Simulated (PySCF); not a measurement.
F$_{3}$MoO (SMILES [O]=[Mo]([F])([F])[F]), doublet, at a GFN2-xTB geometry (such geometries of metal compounds can be far from the true shape) (the multiplicity is a formal guess) (core potentials on Mo).

The PySCF input:
```python
from pyscf import gto, scf, dft

mol = gto.Mole()
mol.atom = '''
    Mo    0.05591480   -0.04018027   -0.05884262
    O     1.14230872    0.01364299   -1.26703992
    F     1.11882451   -0.26352438    1.31231399
    F    -1.39280279   -0.43982163   -0.95395950
    F    -1.00234300    0.87872684    1.04250212
'''
mol.basis = 'def2-tzvpp'
mol.ecp = {'Mo': 'def2-tzvpp'}
mol.spin = 1
mol.verbose = 4
mol.build()

mf = dft.UKS(mol)
mf.xc = 'blyp'
mf = mf.density_fit(auxbasis='def2-universal-jkfit')
mf.kernel()
```

Task: What does this run give for the nuclear repulsion energy, HOMO energy, Mulliken (on the basis functions themselves) charges in atom order?

Result: 
```
Property                                                                                                       Value
------------------------------------------------------------------  ------------------------------------------------
nuclear repulsion energy                                                                                 239.1452 Eh
HOMO energy                                                                                                 -5.95 eV
Mulliken (on the basis functions themselves) charges in atom order  Mo1 1.40, O2 -0.46, F3 -0.30, F4 -0.30, F5 -0.34
```

These values belong to the state on which the SCF converged, which isn't shown to be the lowest.

Task: Roughly what does it cost on one core?

Result: very roughly 24 core-seconds.
